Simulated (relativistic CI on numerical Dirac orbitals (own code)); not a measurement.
## At XII: q coefficients and field-shift factors

These numbers are calculated, not measured: Dirac-Coulomb-Breit CI, separate exchange-only KLI orbitals for each configuration, derivatives by finite differences, unscaled Slater integrals, QED left out (own radial code, finite nucleus).

Configuration list (outside the closed core [Kr] 4d10 4f14): 5s2 5p6 5d6, 5s2 5p6 5d5 6s, 5s2 5p6 5d5 5f, 5s2 5p6 5d4 6s2, 5s2 5p4 5d8, 5s 5p6 5d7, 5p6 5d8, 5s 5p6 5d5 6s2. Levels of other configurations are missing.

With x = (α/α₀)² − 1 an excitation energy changes as ω = ω₀ + qx; K = 2q/ω₀ is the relative enhancement. Terms are leading LS components, so labels can repeat. The field-shift factor is F = δν/δ⟨r²⟩ for the transition from the lowest level.

Lowest level 5s2 5p6 5d6 5D_4.

| Level | ω₀ (cm⁻¹) | q (cm⁻¹) | F (GHz/fm²) |
| --- | --- | --- | --- |
| 5s2 5p6 5d6 3P_2 | 9254.4 | -481 | -0.281 |
| 5s2 5p6 5d6 5D_0 | 24193.4 | 11240 | 2.02 |
| 5s2 5p6 5d6 5D_3 | 26570.9 | 34050 | 3.31 |
| 5s2 5p6 5d6 5D_1 | 31889.3 | 34470 | 3.45 |
| 5s2 5p6 5d6 5D_4 | 35804.6 | 25030 | 2.93 |
| 5s2 5p6 5d6 3G_5 | 47335.5 | 28950 | 3.25 |
| 5s2 5p6 5d6 3H_6 | 48761.1 | 29700 | 2.95 |
| 5s2 5p6 5d6 3F_2 | 52577.1 | 31450 | 2.78 |
| 5s2 5p6 5d6 3F_3 | 54216.9 | 32010 | 4.13 |
| 5s2 5p6 5d6 5D_2 | 61516.4 | 56150 | 5.52 |
| 5s2 5p6 5d6 3D_1 | 69133.4 | 36500 | 5.45 |
| 5s2 5p6 5d6 3P_0 | 69909.5 | 44460 | 5.35 |
| 5s2 5p6 5d6 3G_4 | 70268.9 | 39040 | 4.71 |
| 5s2 5p6 5d6 3D_2 | 71436.9 | 45030 | 5.41 |
| 5s2 5p6 5d6 3P_0 | 72869.4 | 38580 | 5.89 |
| 5s2 5p6 5d6 3F_3 | 77372.2 | 33790 | 5.03 |
| 5s2 5p6 5d6 3F_4 | 77685.4 | 62490 | 6.18 |
| 5s2 5p6 5d6 1F_3 | 83819.7 | 56510 | 6.31 |
| 5s2 5p6 5d6 3H_5 | 83832.6 | 65250 | 6.7 |
| 5s2 5p6 5d6 3G_3 | 89669.5 | 65610 | 7.69 |
| 5s2 5p6 5d6 1I_6 | 91753.8 | 64030 | 6.6 |
| 5s2 5p6 5d6 3P_1 | 97329.8 | 61620 | 6.82 |
| 5s2 5p6 5d6 1D_2 | 100502.6 | 63700 | 5.9 |

At this charge energies of transitions that change n are usually good to better than 1 %, and those within a shell (Δn = 0) to a few per cent. Terms inside the open d or f shell come out 10 to 20 % too wide with unscaled integrals. Levels and lines within the n = 5 or 6 shells can be off by up to 10 % or somewhat more, and those that change n by about 2 %, since core polarisation is missing.

Which transition from the lowest level has the largest |K|?

5s2 5p6 5d6 5D_3 at 26570.9 cm⁻¹, K = 2.56.
